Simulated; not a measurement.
Valence configurations of Fm III (all share [Rn]). All-electron calculation, scalar-relativistic Kohn-Sham, r2SCAN, spin-unpolarised, spherical densities, finite nucleus; meta-GGA in the generalised Kohn-Sham scheme; Fermi nuclear charge, rms radius 5.89 fm (estimated from 0.836 A^(1/3) + 0.57 fm). Program: a radial shooting solver on a logarithmic mesh with Libxc functionals. Energies are relative to 5f12; eigenvalues in eV.

| valence | E (eV) | e(5f) | e(6d) | e(7p) | e(7s) |
|---|---|---|---|---|---|
| 5f12 | 0.000 | -19.615 | - | - | - |
| 5f11 7p1 | 12.817 | -27.747 | - | -12.083 | - |
| 5f11 7s1 | 6.801 | -26.077 | - | - | -17.268 |
| 5f11.5 7s0.5 | 2.896 | -22.801 | - | - | -16.090 |
| 5f9.5 7s0.5 7p2 | 40.097 | -39.619 | - | -14.484 | -21.686 |
| 5f11.5 7p0.5 | 5.712 | -23.654 | - | -10.978 | - |
| 5f10.5 7s0.5 7p1 | 18.294 | -31.105 | - | -12.680 | -19.040 |
| 5f8.5 7s0.5 7p3 | 68.829 | -48.321 | - | -16.071 | -24.144 |
| 5f10 7p2 | 31.738 | -36.113 | - | -13.966 | - |
| 5f11 6d1 | 8.664 | -24.318 | -14.199 | - | - |

NIST lists [Rn] 5f12 as the ground configuration; this level of theory agrees among the configurations tried. The energies are those of spherical spin-averaged densities, not of single terms.

Time and hardware: 10 timed runs behind this took 0.2 to 0.23 s of wall time each (median 0.22 s), on one thread (processor not recorded).
